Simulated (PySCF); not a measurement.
Identify the compound

The spectra below were simulated for a compound C$_{6}$H$_{7}$N.

$^{1}$H NMR (300 MHz, computed): δ 8.79 (d, 1H), 7.73 (m, 1H), 7.37 (d, 1H), 7.18 (m, 1H), 2.66 (s, 3H).

$^{13}$C{$^{1}$H} NMR (computed): δ 168.1 (C), 157.5 (CH), 141.9 (CH), 128.5 (CH), 125.7 (CH), 27.4 (CH3).

Calculated, not measured (PySCF): B97-2/pcSseg-2 with gauge-including orbitals, PBE0-D3(BJ)/def2-TZVP structure. Equivalent nuclei averaged, isolated molecule, single conformer, non-relativistic Hamiltonian.

References, each an isolated molecule treated in the same way: $^{1}$H (σref 31.64) and $^{13}$C (σref 185.38) vs TMS.

Which of these isomers gave the spectra?
A. Cc1cccnc1
B. Cc1ccccn1
C. Cc1ccncc1

Answers

B. 

- The formula gives 4 degrees of unsaturation (1 ring in the answer).
- 6 carbon signals for 6 carbons: no two carbons are equivalent.
- Carbon types of the structure: 1 × C, 4 × CH, 1 × CH3, which accounts for all hydrogens.
- δC 168.1: substituted aromatic carbon next to a ring nitrogen.
- δC 157.5: aromatic CH next to a ring nitrogen; the adjacent pyridine-type nitrogen withdraws density from it.
- δC 141.9, 128.5, 125.7: aromatic CH.
- δH 8.79: hydrogen on an aromatic CH next to a ring nitrogen; ring current plus the neighbouring ring nitrogen.
- δH 2.66: hydrogen on a methyl carbon on an aromatic ring; benzylic-type position, deshielded by the ring.

The others: Cc1ccncc1 would give 4 carbon signals, not 6; Cc1cccnc1 has carbons computed at 158.7, 155.4, 142.3, 139.6, 128.4, 21.1.

Shifts are as computed. Against solution values, carbons near 30 ppm lie about +3 ppm off and those near 130 ppm about +7 ppm. Of 1211 compounds with measured shifts, 218 miss one by over three times the rms of a fit or turn the order of signals round; such compounds aren't used in these exercises. Multiplicities follow the n + 1 count of equivalent neighbours, as no J values were calculated; m marks all less simple cases, F and P coupling included.

Cost: 3 timed runs behind this (B97-2/pcSseg-2 NMR shielding; inputs of 14 atoms) took 38 to 72 s of wall time each, on one thread of various Arm Neoverse and Intel Xeon processors. The hosts were shared with other jobs, which can slow a run.
